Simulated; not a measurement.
Results of a calculation; reference values are marked as such.
Ra76+, 12 electrons, occupied as [He] 2s2 2p5 3s2 3p1 (not the ground configuration). Code: a radial shooting solver on a logarithmic mesh with Libxc functionals. Model: scalar-relativistic Kohn-Sham, LDA (Slater exchange, Perdew-Wang correlation), spin-polarised, spherical densities, finite nucleus; open shells are filled with parallel spins first (spin-orbit coupling, left out, can overturn this in heavy ions); Fermi nuclear charge, rms radius 5.7211 fm.

Unscreened Slater integrals over Kohn-Sham orbitals (hartree). They are taken over the spin-up orbitals.

integral     value
F0(3p,3p)   6.2035
F2(3p,3p)   3.0808
F0(3p,3s)   6.1808
G1(3p,3s)   4.0014
F0(3p,2p)   8.2025
F2(3p,2p)   2.1596
G0(3p,2p)  0.87290
G2(3p,2p)  0.97115
F0(3p,2s)   8.0203
G1(3p,2s)  0.69271
F0(3s,3s)   6.1750
F0(3s,2p)   8.0515
G1(3s,2p)  0.86814
F0(3s,2s)   7.9401
G0(3s,2s)  0.70709
F0(2p,2p)   16.492
F2(2p,2p)   7.7727
F0(2p,2s)   15.577
G1(2p,2s)   9.0133
F0(2s,2s)   15.026

Derived for the open shells (J is the average intra-shell exchange parameter used in DFT+U). 2p: J = F2/5 = 1.555 hartree. 3p: J = F2/5 = 0.6162 hartree.

The calculation behind this took 0.09 s of wall time on one thread (processor not recorded).
